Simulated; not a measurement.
`CBOC(C)=O` + `C#CN` → `C#CNC(C)=O` + `CBO`  (substitution at a C–O bond)

Calculated with an electronic-structure code (gas phase, PBE0-D4/def2-TZVP geometries, no zero-point term in ΔE). CCSD(T)/CBS is the MP2 limit (def2-TZVPP, def2-QZVPP) plus CCSD(T) − MP2 in def2-TZVPP, frozen cores. This one scheme is used for every species. DFT in def2-TZVPP. Each species was taken in one conformer, which may not be the lowest.

```
             level  ΔE (kcal/mol)
            B2PLYP           -5.5
               PBE           -6.4
CCSD(T)/def2-TZVPP           -5.2
    MP2/def2-QZVPP           -6.7
SCS-MP2/def2-QZVPP           -5.9
      HF/CBS(def2)           -2.3
     MP2/CBS(def2)           -6.9
    CCSD/CBS(def2)           -5.1
```

**Question.** What does CCSD(T)/CBS give? (Estimate.)

**Answer.** The calculation gave: -5.5 kcal/mol. The listed levels differ from it by 0.0, -0.9, 0.3, -1.2, -0.4, 3.2, -1.4, 0.4 kcal/mol.

Largest T1 diagnostic among the species: 0.015.

In def2-TZVPP, CCSD(T) changes the Hartree–Fock value by −2.9 kcal/mol (the triples alone add −0.4 kcal/mol) and MP2 changes it by −4.3 kcal/mol. From PBE to PBE0 (25 % exact exchange), in def2-TZVPP and without D4, ΔE moves by +0.7 kcal/mol.

CCSD(T)/CBS has its own doubt, a few kJ/mol and more with outer-core shells, so smaller differences from it don't rank the levels.

Wall times of runs on species here (6 to 13 atoms): PBE0-D4/def2-TZVPP single point (4 runs), 0.6 to 2.6 s each on 2 to 4 threads; CCSD(T)/def2-QZVPP single point, 2.9 min on 2 threads. They ran on Arm Neoverse V1 or Intel Xeon 6975P-C (where recorded). Some hosts were shared, so the times are rough. The program was a development build.
